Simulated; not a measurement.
Species: Yb. Configuration: [Xe] 4f14 6s2.

Calculated with a radial shooting solver on a logarithmic mesh with Libxc functionals: non-relativistic Kohn-Sham, TPSS, spin-polarised, spherical densities, point nucleus; meta-GGA in the generalised Kohn-Sham scheme; relativity is left out, which matters for an element this heavy.

Energy parts (hartree):
| part | energy |
|---|---|
| total | -13395.1485 |
| kinetic | 13391.4366 |
| electron-nucleus | -31899.3335 |
| Hartree | 5392.3180 |
| exchange-correlation | -279.5696 |

Orbitals (lengths in bohr, moments of r in powers of bohr):
orbital,occ.,eigenvalue (hartree),<1/r>
1s,2,-2087.213,69.47
2s,2,-338.4102,16.24
2p,6,-323.3542,16.27
3s,2,-75.64927,6.206
3p,6,-68.78512,6.149
3d,10,-56.04415,6.060
4s,2,-14.42430,2.649
4p,6,-11.63021,2.553
4d,10,-6.60001,2.345
4f,14,-0.27454,1.787
5s,2,-1.69772,0.9853
5p,6,-0.97280,0.8602
6s,2,-0.13215,0.2872

The highest occupied level is 6s at -3.596 eV. The electron density at the nucleus is 2.451e+05 e/bohr^3. Summed over all electrons, <r^2> = 79.33 bohr^2, which gives a Langevin (diamagnetic) susceptibility term of -62.8 x 10^-6 cm^3/mol. The density falls to 0.001 e/bohr^3 at r = 5.27 bohr. Virial ratio -V/T = 2.00028.

Time and hardware: the calculation behind this took 0.19 s on one thread (processor not recorded).
